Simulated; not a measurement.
Values are calculated unless marked as measured or tabulated.
Species: the curium ion Cm2+. Configuration: [Rn] 5f6.5 7s0.5 7p1 (fractional occupations, a model configuration).

Code: a radial shooting solver on a logarithmic mesh with Libxc functionals. Model: scalar-relativistic Kohn-Sham, PBE, spin-polarised, spherical densities, point nucleus; open shells are filled with parallel spins first (spin-orbit coupling, left out, can overturn this in heavy ions).

Energy parts (eV):
total: -849672.52
kinetic: 1020842.14
electron-nucleus: -2168563.06
Hartree: 311915.46
exchange-correlation: -13867.06

Orbitals (lengths in bohr, moments of r in powers of bohr; <r^-3> diverges for s and p1/2):
\begin{tabular}{lrrrrr}
orbital & occ. & eigenvalue (eV) & <r> & <r^2> & <r^-3> \\ \hline
1s up & 1 & -129005.9 & 0.01277 & 0.0002308 & - \\
1s down & 1 & -129005.9 & 0.01277 & 0.0002308 & - \\
2s up & 1 & -24540.16 & 0.05363 & 0.003430 & - \\
2s down & 1 & -24540.13 & 0.05363 & 0.003430 & - \\
2p up & 3 & -20044.57 & 0.05065 & 0.003149 & 57110 \\
2p down & 3 & -20044.54 & 0.05065 & 0.003149 & 57110 \\
3s up & 1 & -6298.746 & 0.1385 & 0.02200 & - \\
3s down & 1 & -6297.941 & 0.1385 & 0.02199 & - \\
3p up & 3 & -5064.684 & 0.1439 & 0.02405 & 14090 \\
3p down & 3 & -5063.833 & 0.1439 & 0.02404 & 14090 \\
3d up & 5 & -4070.433 & 0.1312 & 0.02010 & 1501 \\
3d down & 5 & -4069.766 & 0.1312 & 0.02010 & 1502 \\
4s up & 1 & -1662.749 & 0.2986 & 0.1006 & - \\
4s down & 1 & -1662.227 & 0.2986 & 0.1006 & - \\
4p up & 3 & -1260.699 & 0.3237 & 0.1189 & 3791 \\
4p down & 3 & -1260.268 & 0.3237 & 0.1189 & 3789 \\
4d up & 5 & -882.6120 & 0.3351 & 0.1291 & 371.4 \\
4d down & 5 & -882.1316 & 0.3351 & 0.1290 & 371.3 \\
4f up & 7 & -490.8456 & 0.3275 & 0.1250 & 84.54 \\
4f down & 7 & -490.0730 & 0.3274 & 0.1249 & 84.53 \\
5s up & 1 & -395.6651 & 0.6135 & 0.4205 & - \\
5s down & 1 & -393.1201 & 0.6118 & 0.4182 & - \\
5p up & 3 & -269.1515 & 0.6931 & 0.5389 & 938.1 \\
5p down & 3 & -265.8275 & 0.6909 & 0.5355 & 948.0 \\
5d up & 5 & -142.9255 & 0.8047 & 0.7345 & 76.41 \\
5d down & 5 & -138.9198 & 0.8021 & 0.7303 & 77.38 \\
6s up & 1 & -77.1721 & 1.328 & 1.965 & - \\
6s down & 1 & -73.3557 & 1.340 & 2.004 & - \\
6p up & 3 & -45.9402 & 1.629 & 2.975 & 160.3 \\
6p down & 3 & -43.0489 & 1.654 & 3.069 & 151.7 \\
5f up & 6.5 & -28.1320 & 1.171 & 1.647 & 8.991 \\
5f down & 0 & -24.0740 & 1.199 & 1.743 & 8.797 \\
7s up & 0.5 & -18.9685 & 3.161 & 11.10 & - \\
7s down & 0 & -17.3297 & 3.154 & 11.03 & - \\
7p up & 1 & -12.9096 & 3.999 & 17.74 & 23.70 \\
\end{tabular}

The highest occupied level is 7p up at -12.910 eV. The configuration is held as typed, so some empty levels lie below it. Summed over all electrons, <r^2> = 71.85 bohr^2, which gives a Langevin (diamagnetic) susceptibility term of -56.9 x 10^-6 cm^3/mol.

The calculation behind this took 0.49 s on one thread (processor not recorded).
